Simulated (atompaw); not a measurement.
**titanium (Ti) PAW (atompaw): all-electron and pseudo phase curves**

atompaw 4.2.0.5 input, output lines left out:

```
Ti 22
GGA-PBESOL scalarrelativistic loggrid 1500 logderivrange -7 5 301
4 4 3 0 0 0
4 0 1
4 1 0
3 2 2
0 0 0
c
c
v
v
c
v
v
v
2
2.20 1.85 1.70 1.95
n
n
y
-0.15
n
custom polynom vanderbiltortho sinc
3 0 troulliermartins
1.50
1.65
1.10
1.60
2.20
2.20
```

The phase is arctan(r·u′/u) with u = r·R(r), unwrapped; energies in Ry, scanned from -7 to 5 Ry. A pole is an energy at which the radial function vanishes at the test radius. The pseudo phase is shifted by a multiple of π to meet the all-electron one at the reference energy, and phase errors are pseudo minus all-electron; the curves can meet again beyond the range given. Levels narrower than the energy grid can be missing from the lists of poles.

Q: For each channel, where are the poles, and over which energies does the pseudopotential scatter like the atom?

A:

```csv
channel,radius (bohr),reference energy (Ry),"poles, all-electron","poles, pseudo",unbroken range about the reference energy with phases within 0.05 rad,phase error 1 Ry above the reference energy (rad)
s,2.21,-0.76,"-5.01, 4.03","-5.01, 4.00",the whole range,-0.000
p,2.21,-0.48,-3.19,-3.19,the whole range,+0.001
d,2.21,-0.84,-0.31,-0.31,below 2.3,+0.000
```

Phases in the s channel:

```
E (Ry)  all-electron  pseudo
 -7.00         1.359   1.359
 -6.76         1.351   1.351
 -6.52         1.341   1.341
 -6.28         1.328   1.328
 -6.04         1.310   1.310
 -5.80         1.280   1.280
 -5.56         1.215   1.215
 -5.32         0.886   0.886
 -5.08        -1.472  -1.472
 -4.84        -1.678  -1.678
 -4.60        -1.733  -1.733
 -4.36        -1.763  -1.763
 -4.12        -1.784  -1.784
 -3.88        -1.802  -1.802
 -3.64        -1.819  -1.819
 -3.40        -1.836  -1.836
 -3.16        -1.854  -1.854
 -2.92        -1.873  -1.873
 -2.68        -1.895  -1.895
 -2.44        -1.920  -1.920
 -2.20        -1.948  -1.948
 -1.96        -1.983  -1.983
 -1.72        -2.025  -2.025
 -1.48        -2.078  -2.078
 -1.24        -2.147  -2.147
 -1.00        -2.239  -2.239
 -0.76        -2.367  -2.367
 -0.52        -2.549  -2.549
 -0.28        -2.809  -2.810
 -0.04        -3.151  -3.151
  0.20        -3.516  -3.517
  0.44        -3.825  -3.825
  0.68        -4.049  -4.050
  0.92        -4.206  -4.206
  1.16        -4.316  -4.317
  1.40        -4.397  -4.398
  1.64        -4.459  -4.459
  1.88        -4.507  -4.507
  2.12        -4.546  -4.546
  2.36        -4.578  -4.579
  2.60        -4.605  -4.606
  2.84        -4.628  -4.629
  3.08        -4.649  -4.650
  3.32        -4.667  -4.668
  3.56        -4.684  -4.685
  3.80        -4.699  -4.700
  4.04        -4.713  -4.715
  4.28        -4.727  -4.728
  4.52        -4.739  -4.741
  4.76        -4.752  -4.754
  5.00        -4.764  -4.766
```

Cost: the atompaw run behind this took 2.5 s on one thread (processor not recorded).
